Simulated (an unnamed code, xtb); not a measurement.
One start relaxed at several levels (xtb for GFN2-xTB, else the unnamed code in def2-TZVP; correlated levels with the program's default frozen cores; the unnamed code runs restricted): [AlH(OH)]+, start shape: bent 120.

```xyz
4

Al    -0.1999     0.1588    -0.8291
H     -0.0317     1.6496    -1.2001
O      0.1808    -0.4298     0.9381
H      0.0508    -1.3787     1.0911
```
Charge +1, spin multiplicity 1.

Bonds are judged by distance (1.2 times the sum of covalent radii, 1.32 for bridging hydrogen, 1.5 where pieces are held stiffly; atoms across a flat four-ring of two O, N, S or halogen bridges, and doubly bridged s-block atoms, are not joined).

| level | first stationary point | lowering from it (kcal/mol) | final structure | point group | Al–O bonds (Å) | Al–H bonds (Å) | O–H bonds (Å) | lowest mode (cm⁻¹) | rough cost (core-s, shared machine) |
|---|---|---|---|---|---|---|---|---|---|
| GFN2-xTB | minimum | 0.0 | same bonds, linear | C∞v | 1.601 | 1.508 | 0.965 | 481 | - |
| HF | minimum | 0.0 | same bonds, linear | C∞v | 1.578 | 1.532 | 0.938 | 334 | 20 |
| MP2 | minimum | 0.0 | same bonds, linear | C∞v | 1.599 | 1.537 | 0.958 | 237 | 50 |
| CCSD(T) | minimum | 0.0 | same bonds, linear | C∞v | … | … | … | … | 200 |

Estimate the withheld CCSD(T) entries.


- CCSD(T), Al–O bonds (Å): 1.597
- CCSD(T), Al–H bonds (Å): 1.543
- CCSD(T), O–H bonds (Å): 0.957
- CCSD(T), lowest mode (cm⁻¹): 236
